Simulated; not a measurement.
Input and output for BeMe(CN) (C2H3BeN).

```yaml
crystal:
  periodic: [false, false, false]
  atoms:
    - {symbol: Be, position_ang: [0.003096, 0.008365, -0.484957]}
    - {symbol: C, position_ang: [-0.001819, -0.011871, 1.178019]}
    - {symbol: H, position_ang: [0.761395, 0.648216, 1.604414]}
    - {symbol: H, position_ang: [0.190303, -1.014002, 1.577026]}
    - {symbol: H, position_ang: [-0.963829, 0.311617, 1.590596]}
    - {symbol: C, position_ang: [0.002648, 0.021901, -2.153812]}
    - {symbol: N, position_ang: [0.008207, 0.035774, -3.311276]}
basis:
  gaussian: {orbitals: pcseg-2}
hamiltonian: {xc: {name: wPBEh}}
```

```sh
$ dft run in.yaml --threads 4 --pin off --events-out ev --progress --plain --max-ram 3916MiB
```

It prints (some lines left out):

```
Functional definition: wPBEh
761 factors; their error is unknown
74 factors; integrals over basis functions are off by at most 1.5e-6 eV
mean field evaluation 1: about -4000.2520 eV, gradient 6.9e1 eV
mean field evaluation 2: about -3986.5750 eV, gradient 9.5e1 eV
mean field evaluation 4: about -4010.7253 eV, gradient 5.0e0 eV
mean field evaluation 8: about -4010.7752 eV, gradient 3.2e-1 eV
mean field -4010.77531047 eV, -147.3932740586 hartree, gradient 2.2e-5 eV, S^2 0.000000; 0 other end points of the search recorded, 0 dependent functions left out
reference -4010.77535506 eV, -147.3932756973 hartree; 13, 13 occupied and 134, 134 virtual orbitals, 761 factors
Total energy: -4010.77535506 eV, -147.3932756973 hartree
```

It took 0.85 s on 4 threads of Arm Neoverse V1 on a shared host.
